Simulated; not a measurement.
Reactions of C2H5FGeO, SMILES `OC(F)=[CH][GeH3]`.

Isolated molecules relaxed with PBE0-D4/def2-TZVP; ΔE leaves out vibrations. CCSD(T)/CBS adds triple-zeta CCSD(T) − MP2 to the extrapolated MP2 energy (def2 sets, frozen cores). This one scheme is used for every species, atoms too. Double bonds are as drawn, so ΔE can hold a change between cis and trans. Functionals use def2-TZVPP. B3LYP here is the variant with VWN-RPA as its local correlation; programs differ in this. Open shells (•) are unrestricted, without spin–orbit coupling. Spin–orbit coupling would lower the free atoms: a little for C, F, O; clearly for Ge. For Ge outer-core shells are correlated without core-valence functions, so the limit isn't a true one: a few kJ/mol of doubt a bond, and 10 to 20 or more in all where bonds break to atoms. Scalar relativity is left out up to krypton. One conformer a species, not always the lowest.

```csv
reaction,MP2/CBS(def2) (kJ/mol),PBE-D4 (kJ/mol),B3LYP-D4 (kJ/mol),CCSD(T)/CBS(def2) (kJ/mol)
`O/C(F)=[CH]\[GeH3]` + `CN[SiH2]O` → `C[N]([GeH3])[SiH2]O` + `C=C(O)F`,-14,-8,-13,-13
`O/C(F)=[CH]\[GeH3]` → `[F][GeH]1[CH2]C[O]1`,-193,-158,-158,-179
`O/C(F)=[CH]\[GeH3]` → 2 C• + F• + Ge• + 5 H• + O•,3688,3707,3595,3614
`O/C(F)=[CH]\[GeH3]` → `F[CH2][GeH]1[CH2][O]1`,60,65,77,66
`O/C(F)=[CH]\[GeH3]` → `[GeH2]` + `C=C(O)F`,185,161,146,166
`O/C(F)=[CH]\[GeH3]` + NH₃ → `N/C=C(\O)F` + GeH₄,79,57,59,71
`O/C(F)=[CH]\[GeH3]` + `NCS` → `SC[NH][GeH3]` + `C=C(O)F`,-15,-16,-20,-15
`O/C(F)=[CH]\[GeH3]` + `O[SiH2]O` → `O[SiH2][O][GeH3]` + `C=C(O)F`,-36,-33,-45,-39
`O/C(F)=[CH]\[GeH3]` + `C#CCO` → `C#C[CH](O)[GeH3]` + `C=C(O)F`,18,13,15,18
`O/C(F)=[CH]\[GeH3]` + H–F → `FC(F)=[CH][GeH3]` + H₂O,25,17,17,20
```

Largest T1 diagnostic: 0.014, for `F[CH2][GeH]1[CH2][O]1`.

Wall-clock times of runs on species here (2 to 14 atoms): PBE-D4/def2-TZVPP single point (19 runs), 0.2 to 4.6 s each on 2 to 4 threads, plus one NVIDIA H100 GPU for one of the runs; PBE0-D4/def2-TZVP vibrational analysis (14 runs), 0.8 s to 4.5 min each on 2 to 4 threads. They ran on various AMD EPYC, Arm Neoverse and Intel Xeon processors (where recorded). Some hosts and some GPUs were shared, and the program was a development build.
